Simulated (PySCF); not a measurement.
# Level dependence for SMILES [CH3][Cd][CH3], C2H6Cd

Geometry:
```json
{"atom": "Cd1", "x (Å)": "0.023", "y (Å)": "0.018", "z (Å)": "0.000"}
{"atom": "C2", "x (Å)": "-0.002", "y (Å)": "-0.014", "z (Å)": "2.213"}
{"atom": "H3", "x (Å)": "-0.438", "y (Å)": "0.902", "z (Å)": "2.613"}
{"atom": "H4", "x (Å)": "1.005", "y (Å)": "-0.110", "z (Å)": "2.618"}
{"atom": "H5", "x (Å)": "-0.593", "y (Å)": "-0.855", "z (Å)": "2.579"}
{"atom": "C6", "x (Å)": "0.005", "y (Å)": "0.017", "z (Å)": "-2.212"}
{"atom": "H7", "x (Å)": "-1.018", "y (Å)": "0.016", "z (Å)": "-2.590"}
{"atom": "H8", "x (Å)": "0.508", "y (Å)": "-0.867", "z (Å)": "-2.605"}
{"atom": "H9", "x (Å)": "0.510", "y (Å)": "0.895", "z (Å)": "-2.614"}
```

Two-component X2C with spin–orbit coupling, PySCF, GFN2-xTB geometry. At PBE/pcSseg-1 (x2c-TZVPall-2c with free s on Cd), spin–orbit X2C, in dichloromethane: σ(Cd, atom 1), ppm = 4005; σ(C2), ppm = 181.9; Vzz(Cd, atom 1), au = -4.658.

How do these values move with PBE/pcSseg-1 (x2c-TZVPall-2c with free s on Cd), spin–orbit X2C, in water; PBE/pcSseg-1 (x2c-TZVPall-2c with free s on Cd), spin–orbit X2C?

## Answers


```
                                                                    level  σ(Cd, atom 1), ppm  σ(C2), ppm  Vzz(Cd, atom 1), au  basis functions
PBE/pcSseg-1 (x2c-TZVPall-2c with free s on Cd), spin–orbit X2C, in water                4024       183.0               -4.618              153
          PBE/pcSseg-1 (x2c-TZVPall-2c with free s on Cd), spin–orbit X2C                3899       175.8               -4.863              153
```

σ(Cd, atom 1), ppm: from 3899 (PBE/pcSseg-1 (x2c-TZVPall-2c with free s on Cd), spin–orbit X2C) to 4024 (PBE/pcSseg-1 (x2c-TZVPall-2c with free s on Cd), spin–orbit X2C, in water). σ(C2), ppm: from 175.8 (PBE/pcSseg-1 (x2c-TZVPall-2c with free s on Cd), spin–orbit X2C) to 183.0 (PBE/pcSseg-1 (x2c-TZVPall-2c with free s on Cd), spin–orbit X2C, in water). Vzz(Cd, atom 1), au: from -4.863 (PBE/pcSseg-1 (x2c-TZVPall-2c with free s on Cd), spin–orbit X2C) to -4.618 (PBE/pcSseg-1 (x2c-TZVPall-2c with free s on Cd), spin–orbit X2C, in water).

Run times: 3 timed runs behind this (inputs of 9 atoms) needed 30 to 31 s of wall time each, on one thread of Arm Neoverse V1. The hosts were shared with other jobs.
